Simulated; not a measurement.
Z-matrix (Å, degrees):
```
C
Si 1 1.864
H 1 1.093 2 111.1
H 1 1.093 2 110.6 3 -119.6
H 1 1.092 2 110.8 3 120.2
N 2 1.738 1 112.9 3 -60.7
H 2 1.489 1 109.0 3 61.0
H 2 1.486 1 110.6 3 -178.7
Si 6 1.704 2 128.2 1 -105.4
H 6 1.011 2 115.9 1 66.3
F 9 1.604 6 112.6 2 84.8
H 9 1.481 6 109.4 2 -157.7
H 9 1.478 6 109.2 2 -32.8
```

Charge 0, multiplicity 1.

(1) List the B3LYP/def2-TZVPP orbital energies in eV (the Gaussian-basis code of the program). (Best estimate.)

Results:

(1) The calculation gave: Occupied: -1799.88, -1799.12, -671.12, -389.22, -276.44, -144.27, -143.61, -99.63, -99.58, -99.56, -98.95, -98.92, -98.90, -32.08, -23.32, -19.21, -15.24, -14.57, -12.98, -12.23, -12.06, -11.61, -11.36, -11.07, -10.07, -9.48, -9.32, -9.00, -7.70. Lowest empty: 0.10, 0.66, 0.78, 1.54, 1.72, 1.92, 2.12, 2.32.

B3LYP here is the variant with VWN-RPA as its local correlation; programs differ in this.
